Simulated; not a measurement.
Valence configurations of Fr I (all share [Rn]). Calculated with a radial shooting solver on a logarithmic mesh with Libxc functionals: Dirac Kohn-Sham, PBEsol, spin-unpolarised, spherical densities, finite nucleus; open shells fill j = l - 1/2 first; Fermi nuclear charge, rms radius 5.6951 fm. Energies are relative to 7s1; eigenvalues in eV.

valence      E (eV)  e(5f5/2)  e(6d3/2)  e(7p1/2)  e(7s1/2)
7s1           0.000         -         -         -    -2.172
7p1           1.433         -         -    -1.308         -
6d0.5 7s0.5   0.946         -    -0.431         -    -2.305
5f1           3.064    -0.426         -         -         -
5f0.5 6d0.5   2.280    -0.277    -1.401         -         -
6d1           1.871         -    -0.597         -         -
5f0.5 7p0.5   2.198    -0.275         -    -1.961         -

NIST lists [Rn] 7s1 as the ground configuration; this level of theory agrees among the configurations tried. The energies are those of spherical spin-averaged densities, not of single terms.

Timing: 7 timed runs behind this took 0.2 to 0.44 s of wall time each (median 0.22 s), on one thread (processor not recorded).
